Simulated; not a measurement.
(1) Predict a relaxed structure of SiH2Me(NEt2) (C5H15NSi), charge 0, singlet, at PBE-D4/def2-SVP.

Results:

(1) 
```xyz
22

C    -2.4391    0.9446   -1.1609
C     0.4116    0.2144    1.4354
C    -0.6242   -0.6778    2.1332
C     0.9040   -0.9339   -0.7116
C     2.4332   -0.8968   -0.8103
N     0.3320    0.2192   -0.0209
Si   -0.6212    1.4019   -0.8924
H    -0.5549    2.6844   -0.1011
H     0.0167    1.5939   -2.2470
H    -2.9600    1.7309   -1.7470
H    -2.9696    0.8283   -0.1936
H    -2.5297   -0.0109   -1.7175
H     0.2978    1.2595    1.7970
H     1.4351   -0.0960    1.7502
H    -1.6567   -0.3373    1.9125
H    -0.5423   -1.7337    1.8026
H    -0.4865   -0.6630    3.2344
H     0.5836   -1.8835   -0.2195
H     0.4774   -0.9849   -1.7371
H     2.7660    0.0000   -1.3708
H     2.9056   -0.8614    0.1927
H     2.8214   -1.7980   -1.3285
```
 This is one stationary point.

Another isomer (singlet) lies 1.19 eV lower at PBE0-D4/def2-TZVP; other spin states weren't run for this one.

The PBE-D4/def2-SVP relaxation behind this (22 atoms in its input) took 12 s (wall time) on 4 threads of Intel Xeon 6975P-C. Launch command: `dft run in.yaml --threads 4 --pin off --events-out ev --progress --plain --max-ram 4787MiB`. The host was shared, so the time is rough. The program was a development build.
